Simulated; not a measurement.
# Relative energies of C5H8O2 isomers

3 of its isomers, all singlets with charge 0: A = `CC1CCC(=O)O1`; B = methyl cyclopropanecarboxylate `COC(=O)C1CC1`; C = delta-valerolactone `O=C1CCCCO1`.

Shapes, held fixed at every level: PBE0-D4/def2-TZVP. Flexible molecules stand in one conformer, not always the lowest. Programs: an electronic-structure code.

Electronic energies in kJ/mol, without zero-point or thermal terms.

```
               level                   kind   B − A  C − A
       HF/def2-TZVPP           Hartree–Fock   +99.5  +22.6
   PBE-D4/def2-TZVPP                    GGA  +100.9  +23.1
 B3LYP-D4/def2-TZVPP          global hybrid  +100.4  +21.6
        MP2/def2-SVP    perturbation theory   +96.2  +24.4
      MP2/def2-TZVPP    perturbation theory  +102.7  +26.7
       CCSD/def2-SVP  coupled cluster or CI   +98.4  +22.5
     CCSD/def2-TZVPP  coupled cluster or CI  +105.5  +24.5
CCSD(T)/CBS estimate  coupled cluster or CI  +106.8  +24.1
```

The highest level, CCSD(T)/CBS estimate, puts A lowest of these. All levels agree on that. The B − A difference spans +96.2 to +106.8 kJ/mol over the levels. The CBS estimate extrapolates MP2 from def2-TZVPP and def2-QZVPP and adds CCSD(T) − MP2 in the triple-zeta set, cores frozen.

Run times: 15 of the runs behind this (inputs of 15 atoms) took 1.7 s to 8.8 min of wall time each (median 6 s), on 2 to 8 threads of AMD EPYC 7R13 or Arm Neoverse V1, plus one NVIDIA H100 GPU for 10 of the runs. The hosts and some GPUs were shared, so the times are rough. The program was a development build.
